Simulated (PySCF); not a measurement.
BH4O3, charge +1. Atoms are numbered in the order given.

```xyz
8

O      0.9433    -0.9735    -0.1976
B      0.1614     0.0726    -0.0183
O      0.4181     1.3608    -0.0013
O     -1.2430    -0.4275     0.1908
H      1.8904    -0.8145    -0.3080
H     -0.1950     2.0700     0.2136
H     -1.3883    -1.3911     0.1239
H     -2.0608     0.0941     0.1273
```
Charge +1, spin multiplicity 1.

Geometry: PBE0-D3(BJ)/def2-SVP. The isomer is the one that the SMILES or the coordinates give; other isomers of the formula were not compared. Other conformers were not sampled.

These are PBE/def2-TZVPD (PySCF) values and carry that method's errors.

Mulliken values depend strongly on the basis, most of all with diffuse functions as here. ESP charges are fitted to the potential on shells at 1.4 to 2.0 van der Waals radii. Atomic charges (e):

| atom | IAO | ESP fit | meta-Löwdin | Mulliken |
|---|---|---|---|---|
| O1 | -0.50 | -0.57 | -0.46 | -0.27 |
| B2 | 0.65 | ___ | 0.59 | 0.42 |
| O3 | -0.48 | -0.57 | -0.44 | -0.29 |
| O4 | -0.41 | -0.62 | -0.35 | -0.24 |
| H5 | 0.43 | ___ | 0.40 | 0.33 |
| H6 | 0.41 | ___ | 0.39 | 0.30 |
| H7 | 0.46 | ___ | 0.43 | 0.38 |
| H8 | 0.45 | ___ | 0.43 | 0.36 |

Task: Fill in the missing entries. (Estimate from the structure and the level; the computed values follow.)

Result: 
- B2, ESP fit: 0.75
- H5, ESP fit: 0.49
- H6, ESP fit: 0.48
- H7, ESP fit: 0.54
- H8, ESP fit: 0.51
